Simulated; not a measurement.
Consider the cleavage of the B–As bond: `B[AsH]CO` + `C=C(O)[SiH3]` → `BOC(=C)[SiH3]` + `OC[AsH2]`.

Computed with an electronic-structure code on PBE0-D4/def2-TZVP structures; ΔE is electronic, products minus reactants. CCSD(T)/CBS is the MP2 limit (def2-TZVPP, def2-QZVPP) plus CCSD(T) − MP2 in def2-TZVPP, frozen cores. Functionals use def2-TZVPP. For As outer-core shells are correlated without core-valence functions, which leaves a few kJ/mol of doubt a bond. Scalar relativity is left out up to krypton. Each species was taken in one conformer, which may not be the lowest.

`B[AsH]CO`:

Cartesian coordinates in Å:
```
B 1.347 -1.325 -0.248
As -0.583 -1.043 -0.562
C -0.924 0.589 0.478
O -0.030 1.613 0.108
H 1.781 -1.160 0.852
H 2.028 -1.809 -1.100
H -0.571 -0.449 -1.953
H -0.810 0.296 1.530
H -1.968 0.875 0.311
H -0.270 2.413 0.585
```

`C=C(O)[SiH3]`:

Z-matrix (Å, degrees):
```
Si
C 1 1.875
H 1 1.489 2 109.7
H 1 1.489 2 109.7 3 -117.4
H 1 1.482 2 109.4 3 121.3
O 2 1.368 1 119.8 3 58.7
C 2 1.332 1 121.2 3 -121.3
H 6 0.960 2 110.6 1 -0.0
H 7 1.085 2 121.4 1 180.0
H 7 1.081 2 120.3 1 -0.0
```

`BOC(=C)[SiH3]`:

Cartesian coordinates in Å:
```
B -1.130 1.739 -0.172
O -1.295 0.421 -0.392
C -0.309 -0.519 -0.169
C -0.609 -1.788 -0.425
Si 1.395 -0.028 0.471
H -2.064 2.445 -0.406
H -0.083 2.160 0.239
H -1.590 -2.068 -0.793
H 0.125 -2.567 -0.269
H 1.317 0.612 1.809
H 2.089 0.893 -0.465
H 2.156 -1.299 0.572
```

`OC[AsH2]`:

Cartesian coordinates in Å:
```
O -0.249 -0.321 -1.606
C 0.488 0.044 -0.468
As -0.247 -0.808 1.186
H -1.113 0.098 -1.560
H 0.551 1.129 -0.341
H 1.497 -0.345 -0.605
H -1.461 0.117 1.249
H 0.534 0.086 2.145
```

| level | ΔE (kcal/mol) |
| --- | --- |
| ωB97X-V | -27.9 |
| r2SCAN | -27.2 |

Task: What does CCSD(T)/CBS give? (An estimate is asked.)

Result: The calculation gave: -27.4 kcal/mol. The listed levels differ from it by -0.5, 0.2 kcal/mol.

Largest T1 diagnostic among the species: 0.014.

In def2-TZVPP, CCSD(T) changes the Hartree–Fock value by +1.5 kcal/mol (the triples alone add +0.0 kcal/mol) and MP2 changes it by +2.1 kcal/mol.

CCSD(T)/CBS has its own doubt, a few kJ/mol and more with outer-core shells, so smaller differences from it don't rank the levels.

Wall-clock times of runs on species here (8 to 12 atoms): PBE0-D4/def2-TZVPP single point (4 runs), 2.5 to 2.8 s each; wB97X-V/def2-TZVPP single point (4 runs), 6.5 to 8.5 s each; MP2/def2-QZVPP single point (4 runs), 20 to 21 s each; PBE0-D4/def2-TZVP relaxation (4 runs), 23 to 52 s each; CCSD(T)/def2-TZVPP single point (4 runs), 73 s to 2.1 min each; PBE0-D4/def2-TZVP vibrational analysis (3 runs), 98 s to 2.1 min each. They ran on 2 to 4 threads of various AMD EPYC and Arm Neoverse processors (where recorded). Some hosts were shared, so the times are rough. The program was a development build.
